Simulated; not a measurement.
Isomers of C$_{10}$H$_{15}$ClO$_{4}$PTc (singlet), relaxed with r2SCAN-D4/def2-SVP; total energies from the program at PBE0-D4/def2-TZVP.

```csv
isomer,description,energy (Eh)
A,cis-TcCl(CO)4(PEt3) (C₁₀H₁₅ClO₄PTc),-1572.85588
B,trans-TcCl(PEt3)(CO)4 (C10H15ClO4PTc),-1572.83891
```

In the def2 sets Tc takes a core potential; there is no spin–orbit coupling. Single mean-field runs in def2-TZVP are fitted with def2-universal-jkfit.

Problem. Work out the relative energies (1 Eh = 2625.5 kJ/mol) and the Boltzmann populations at 500 K from electronic energies alone (R = 8.314 J/mol/K).

Solution. ΔE: A 0.0, B 44.6 kJ/mol. RT = 4.16 kJ/mol. Factors exp(−ΔE/RT): A 1, B 2.21e-05; sum 1.000. Populations: A 100.0 %, B 0.0 %. Zero-point energy, vibrational entropy and symmetry numbers are left out and can shift these; an error of 4 kJ/mol changes a ratio by a factor of 2.6. Over the other density-functional and correlated levels in def2 sets, the gap between A and B ranges from 44 to 63 kJ/mol.

Run times: of two timed runs behind this (PBE0-D4/def2-TZVP single point; inputs of 32 atoms), the shorter needed 3.2 s of wall time and the longer 5.5 s, on one NVIDIA H100 GPU, with 2 threads of AMD EPYC 7R13. The hosts and some GPUs were shared, so the times are rough. The program was a development build.
